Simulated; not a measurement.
Values are calculated unless marked as measured or tabulated.
Correlation energies from several functionals, in hartree. Species: Cn [Rn] 5f14 6d10 7s2; Po+ [Hg] 6p3; S4+ [Ne] 3s2; Hg [Hg]; N4+ [He] 2s1. Level of theory: non-relativistic Kohn-Sham, LDA (Slater exchange, Perdew-Wang correlation), spin-polarised, spherical densities, point nucleus (a radial shooting solver on a logarithmic mesh with Libxc functionals). Every spin shell is full or empty, so the densities are truly spherical. Functionals are evaluated on that one density, not self-consistently.

| functional | Cn | Po+ | S4+ | Hg | N4+ |
|---|---|---|---|---|---|
| PW92 | -12.205 | -8.6983 | -1.0296 | -8.3219 | -0.21435 |
| VWN5 | -12.251 | -8.7338 | -1.0346 | -8.3557 | -0.21538 |
| PZ | -12.223 | -8.7046 | -1.0277 | -8.3288 | -0.21354 |
| Wigner | -6.0873 | -4.4293 | -0.63348 | -4.3264 | -0.11384 |
| PBEsol | -8.2423 | -5.7397 | -0.53260 | -5.4875 | -0.073729 |
| OP (B88) | -6.1751 | -4.4156 | -0.50229 | -4.2561 | -0.078147 |
| revTPSS | -7.4666 | -5.1677 | -0.46377 | -4.9429 | -0.057635 |
| SCAN | -7.4783 | -5.1609 | -0.45521 | -4.9460 | -0.055980 |
| Tao-Mo | -7.2912 | -5.0151 | -0.40835 | -4.7922 | -0.039703 |

Cost: 5 timed runs behind this took 0.12 to 0.51 s of wall time each (median 0.43 s), on one thread (processor not recorded).
